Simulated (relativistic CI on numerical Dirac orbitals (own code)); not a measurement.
**What each ingredient does to the levels of Ra¹⁴⁺**

Base calculation: Dirac-Coulomb-Breit CI, separate exchange-only KLI orbitals for each configuration, model QED (radiative potential, 1s self-energy scaled to tabulated hydrogen-like ionisation energies), unscaled Slater integrals.

Configuration list (outside the closed core [Kr] 4d10 4f14): 5s2 5p6 5d6, 5s2 5p6 5d5 5f, 5s2 5p5 5d7, 5s2 5p6 5d5 6s, 5s2 5p6 5d5 6p, 5s2 5p6 5d5 5g, 5s 5p6 5d7, 5s2 5p5 5d6 5f, 5s2 5p6 5d4 5f 6s, 5s2 5p6 5d4 6s 6p, 5s2 5p6 5d5 7s, 5s2 5p5 5d6 5g, 5s2 5p5 5d6 6s, 5s2 5p6 5d5 7p, 5s2 5p6 5d5 8s, 5s2 5p6 5d4 6s2, 5s2 5p6 5d3 5f 6s2, 5s2 5p6 5d3 6s2 6p, 5s2 5p6 5d3 5g 6s2, 5p6 5d8, 5p5 5d9, 5s 5p6 5d5 6s2, 5s 5p6 5d4 5f 6s2, 5s 5p6 5d4 6s2 6p, 5s 5p6 5d4 5g 6s2. Double excitations out of closed p, d and f shells are left out; levels of such configurations are missing from the list, as are those of other unlisted configurations, and high levels can miss mixing partners. These lack a partner that the ground configuration has and come out too high: 5s2 5p5 5d6 5f, 5s2 5p5 5d6 5g, 5s2 5p5 5d6 6s.

Variants: (1) configuration mixing switched off. Shifts of the energy above 5s2 5p6 5d6 5D_4, in cm⁻¹, for the lowest level and the first level of each name with at least 55 % of one term (blank where a level changes its place among those of its configuration and J or its character, or is not in the variant):

| Level | Base | Δ(1) |
| --- | --- | --- |
| 5s2 5p6 5d6 5D_4 | 0.0 | 0.0 |
| 5s2 5p6 5d6 5D_3 | 39078.2 | -120.7 |
| 5s2 5p6 5d6 5D_1 | 47227.1 | -888.7 |
| 5s2 5p6 5d6 3G_5 | 58162.5 | +1701.3 |
| 5s2 5p6 5d6 3H_6 | 58456.3 | +2140.6 |
| 5s2 5p6 5d6 3H_5 | 109714.8 | +1175.9 |
| 5s2 5p6 5d6 1I_6 | 116359.3 | +1941.0 |
| 5s2 5p6 5d6 3P_1 | 127733.6 | +923.4 |
| 5s2 5p6 5d6 1G_4 | 130954.0 | +1321.3 |

At this charge energies of transitions that change n are usually good to better than 1 %, and those within a shell (Δn = 0) to a few per cent. Terms inside the open d or f shell come out 10 to 20 % too wide with unscaled integrals. Levels and lines within the n = 5 or 6 shells can be off by up to 10 % or somewhat more, and those that change n by about 2 %, since core polarisation is missing.

Ionisation energy from the two ground configurations alone: base 298.81 eV. The NIST ASD value (theoretical) is 299 eV.

LS names give the leading component of a level, which can be under half, so a name can repeat, a term be missing and a line seem to break the LS rules.

Of two timed runs behind this, the shorter needed 9.6 s of wall time and the longer 10 s, on one thread of Intel Xeon 6975P-C (Granite Rapids). The hosts were shared, so the times are rough.
